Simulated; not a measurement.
Species: neutral radon. Configuration: [Rn]. Method: scalar-relativistic Kohn-Sham, r2SCAN, spin-polarised, spherical densities, finite nucleus; meta-GGA in the generalised Kohn-Sham scheme; Fermi nuclear charge, rms radius 5.6915 fm; computed with a radial shooting solver on a logarithmic mesh with Libxc functionals.

Radial electron density D(r) = 4 pi r^2 rho(r):

```
   r/bohr * D(r) (the largest magnitude, 166, reaches the edge; | marks zero)
 0.002269 |              *
 0.002642 |                 *
 0.003076 |                    *
 0.003581 |                       *
 0.004168 |                           *
 0.004853 |                              *
 0.005649 |                                 *
 0.006577 |                                    *
 0.007656 |                                      *
 0.008913 |                                       *
  0.01038 |                                       *
  0.01208 |                                       *
  0.01406 |                                     *
  0.01637 |                                   *
  0.01906 |                                   *
  0.02201 |                                   *
  0.02562 |                                      *
  0.02983 |                                           *
  0.03473 |                                                *
  0.04043 |                                                    *
  0.04707 |                                                      *
  0.05479 |                                                    *
  0.06379 |                                               *
  0.07426 |                                           *
  0.08645 |                                          *
   0.1006 |                                              *
   0.1172 |                                                  *
   0.1364 |                                                   *
   0.1588 |                                             *
   0.1848 |                                    *
   0.2152 |                              *
   0.2485 |                              *
   0.2893 |                                  *
   0.3368 |                                   *
   0.3921 |                               *
   0.4565 |                      *
   0.5314 |               *
   0.6186 |           *
   0.7202 |          *
   0.8384 |        *
   0.9761 |       *
    1.136 |    *
    1.323 |   *
     1.54 |  *
    1.793 | *
    2.087 | *
     2.43 |*
    2.806 |*
    3.267 *
    3.803 *
    4.427 *
    5.154 *
        6 *
    6.985 *
    8.132 *
```

D(r) has 4 maxima, at r = 0.00973, 0.0463, 0.129, 0.326 bohr, and minima at 0.0192, 0.0824, 0.231 bohr, inside which lie 1.86, 10.91, 29.98 electrons.

Cost: the calculation behind this took 0.23 s of wall time on one thread (processor not recorded).
